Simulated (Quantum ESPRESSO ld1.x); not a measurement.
Species: At2+. Configuration: [Hg] 6p3 (the NIST ground configuration). Method: scalar-relativistic Kohn-Sham, LDA (Slater exchange, Perdew-Wang correlation), spin-polarised, spherical densities, point nucleus; open shells are filled with parallel spins first; computed with ld1.x of Quantum ESPRESSO 7.5.

X-ray form factor f0, the Fourier transform of the density (f0(0) = 83):

sin(theta)/lambda (1/angstrom)  f0 (electrons)
0.05                                    82.028
0.1                                     79.385
0.15                                    75.714
0.2                                     71.657
0.25                                    67.633
0.3                                     63.820
0.4                                     56.952
0.5                                     51.018
0.6                                     45.942
0.8                                     37.928
1                                       31.815
1.25                                    25.770
1.5                                     21.202
2                                       15.843

Time and hardware: the calculation behind this needed 1.1 s of wall time on one thread of Intel Xeon at 2.6 GHz. The host was shared with other jobs, which can slow a run.
